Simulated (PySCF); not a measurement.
## ¹⁹F chemical shifts

One computed conformer, no solvent, fast rotation and ring inversion assumed for equivalent nuclei, relativity neglected. Shieldings: GIAO PBE0/pcSseg-1; GFN2-xTB geometry; PySCF 2.14.

Shieldings were converted by a linear fit to measured shifts: ¹⁹F (scatter 6.0 ppm rms, 7.0 ppm with the 5 outliers that the fit left out vs CFCl3, solution or neat liquid, with a term for F on sp3 carbon). Occasional misses reach two or three times the rms, and more in compound classes unlike the fitted ones.

Q: Give the ¹⁹F shifts of `C=C[C@@H]1C=C(C)[C@@H]1F`.

A: 
```
                compound                environment  δ (ppm)
C=C[C@@H]1C=C(C)[C@@H]1F  fluorine on an sp3 carbon   -192.7
```

Q: Match the shifts -92.9, -156.1, -195.7 ppm to `C=C1C=C(F)CCC1`, `CC1=CC=C[C@]1(C)F`, `C=C[C@](C)(F)C#CC`.

A: -92.9: C=C1C=C(F)CCC1 (vinylic fluorine); -156.1: C=C[C@](C)(F)C#CC (fluorine on an sp3 carbon); -195.7: CC1=CC=C[C@]1(C)F (fluorine on an sp3 carbon).

Cost: 4 timed runs behind this (PBE0/pcSseg-1 NMR shielding; inputs of 17 atoms) needed 26 to 50 s of wall time each, on one thread of various Arm Neoverse processors. The hosts were shared with other jobs.
